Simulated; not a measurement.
Results of a calculation; reference values are marked as such.
Q: These are the eigenvalues of the occupied orbitals of an atom or ion with whole-number occupations (eV). Level of theory: non-relativistic Kohn-Sham, PBE, spin-polarised, spherical densities, point nucleus (a radial shooting solver on a logarithmic mesh with Libxc functionals).

| orbital | eigenvalue |
|---|---|
| 1s | -103738.9 |
| 2s | -18838.16 |
| 2p | -18267.65 |
| 3s | -5469.452 |
| 3p | -5190.014 |
| 3d | -4669.170 |
| 4s | -2062.347 |
| 4p | -1932.161 |
| 4d | -1689.902 |
| 4f | -1355.192 |

Which element is it, and in what charge state? The configuration may be excited. Open shells, if any, are filled with parallel spins first.

A: Z = 93, neptunium, charge +33: Np33+ in [Kr] 4d10 4f14. The list shows which subshells hold electrons but not how many an open one holds; the 1s level, -3812.3 hartree, gives Z - s = 87.3 by -(Z - s)^2/2, which with screening narrows Z to a few neighbours, and the depths of the outer levels then fix element, charge and occupations together.

The calculation behind this took 0.31 s of wall time on one thread (processor not recorded).
